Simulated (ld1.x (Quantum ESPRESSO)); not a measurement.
Pseudopotential generation for thulium (Tm): ultrasoft, PBEsol, scalar-relativistic.

* Element: Tm (Z = 69)
* Generator: ld1.x (Quantum ESPRESSO) 7.5
* Type: ultrasoft
* Functional: PBEsol
* Relativity: scalar-relativistic
* Frozen core: [Kr] 4d10
* Valence charge: 23
* Reference configuration: 4f12 5s2 5p6 5d1 6s2 6p0
* Partial waves: 5s (bound): rcut 1.60, rcutus 1.95 bohr; 6s (bound): rcut 1.60, rcutus 1.95 bohr; 5p (bound): rcut 2.25, rcutus 2.55 bohr; 6p (bound, empty): rcut 2.25, rcutus 2.55 bohr; 5d (bound): rcut 1.95, rcutus 2.40 bohr; 5d channel at 0.8 Ry: rcut 1.95, rcutus 2.40 bohr; 4f (bound): rcut 0.90, rcutus 1.15 bohr; 4f channel at 4.55 Ry: rcut 0.90, rcutus 1.15 bohr
* Local potential: all-electron potential smoothed inside 2.15 bohr (lloc = -1)
* Core correction: none
* Augmentation charge: PSQ, inside the norm-conserving radii

All-electron outer shells of the reference configuration (PBEsol, scalar-relativistic, ld1.x):

| shell | level (eV) | outermost node (bohr) | outermost maximum (bohr) |
| --- | --- | --- | --- |
| 4p | -333.55 | 0.26 | 0.49 |
| 4d | -178.84 | 0.24 | 0.50 |
| 5s | -57.69 | 0.59 | 1.08 |
| 5p | -30.40 | 0.63 | 1.24 |
| 4f | -9.60 | – | 0.49 |
| 6s | -4.51 | 1.46 | 3.13 |
| 5d | -1.99 | 0.71 | 1.87 |
| 6p | -1.31 | 1.78 | 4.33 |

Results:

| Property | Result |
| --- | --- |
| Configuration tests | test run stopped at test 1 of 7 (negative rho) |
| Lowest eigenvalue of the overlap operator | -1.76 (p channel); it is negative, so in a basis up to 400 Ry S is not positive definite and the file is unfit for use |
| Density cutoff estimated by the generator | 691 Ry |

The ghost test of this file was not conclusive. Its overlap operator is not positive definite in a basis up to 400 Ry (lowest eigenvalue s -0.0030, p -1.76), so the file is unfit for use: the generalised eigenproblem breaks down once the basis is large enough, and its test numbers describe a broken file.

Generation and tests took about 1.2 s on one core of a shared server CPU.
